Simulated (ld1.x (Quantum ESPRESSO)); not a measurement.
**V: excitation energies, all-electron against TM**

vanadium, norm-conserving Troullier–Martins (Kleinman–Bylander form), made with ld1.x (Quantum ESPRESSO) 7.5 (LDA (PZ), non-relativistic). Core [Ne] 3s2, reference 3p6 3d3 4s1.5 4p0 (charge +0.5). Waves: 4s (bound): rc 2.30 bohr; 3p (bound): rc 1.25 bohr; 3d (bound): rc 1.10 bohr. Local part: all-electron potential smoothed inside 1.85 bohr (lloc = -1). Core correction: none.

Energies are relative to the spin-unpolarised reference configuration 3p6 3d3 4s1.5 4p0; without spin polarisation the order of configurations can differ from experiment. Spin-polarised rows fill each open shell by Hund’s rule, majority spin first. Not all tests gave a result: 2 of 9 tests not solved or not reliable. Left out of the table: 3p6 3d4 4s1 4p0 (pseudo-atom not self-consistent, printed error +14.8 eV); 3p5 3d3 4s2 4p0 (solver errors, printed error -1080 eV).

```json
{"valence configuration": "3p6 3d3 4s2 4p0", "charge": "0", "ΔE all-electron (eV)": "-3.146", "error AE − PS (meV)": "-2.4"}
{"valence configuration": "3p6 3d3 4s1 4p0", "charge": "+1", "ΔE all-electron (eV)": "4.716", "error AE − PS (meV)": "-2.4"}
{"valence configuration": "3p6 3d3 4s0 4p0", "charge": "+2", "ΔE all-electron (eV)": "19.133", "error AE − PS (meV)": "-12"}
{"valence configuration": "3p6 3d2 4s0 4p0", "charge": "+3", "ΔE all-electron (eV)": "48.461", "error AE − PS (meV)": "+90"}
{"valence configuration": "3p6 3d3 4s0 4p2", "charge": "0", "ΔE all-electron (eV)": "3.689", "error AE − PS (meV)": "-113"}
{"valence configuration": "3p6 3d3 4s1.5 4p0 (spin-polarised)", "charge": "+0.5", "ΔE all-electron (eV)": "-1.898", "error AE − PS (meV)": "+431"}
{"valence configuration": "3p6 3d3 4s2 4p0 (spin-polarised)", "charge": "0", "ΔE all-electron (eV)": "-4.788", "error AE − PS (meV)": "+401"}
```

These tests converged, but a pseudo level misses the all-electron one widely, so the file describes the atom poorly there or has found another state: 3p6 3d2 4s0 4p0: empty 4s by 7.6 eV.

Note: ghost state, extra bound levels that the all-electron valence spectrum of the same l lacks: s at -14.2 eV. A true bound ghost makes a file unfit for plane-wave use.

Run time: the run behind this took 2.2 s of wall time on one thread (processor not recorded).
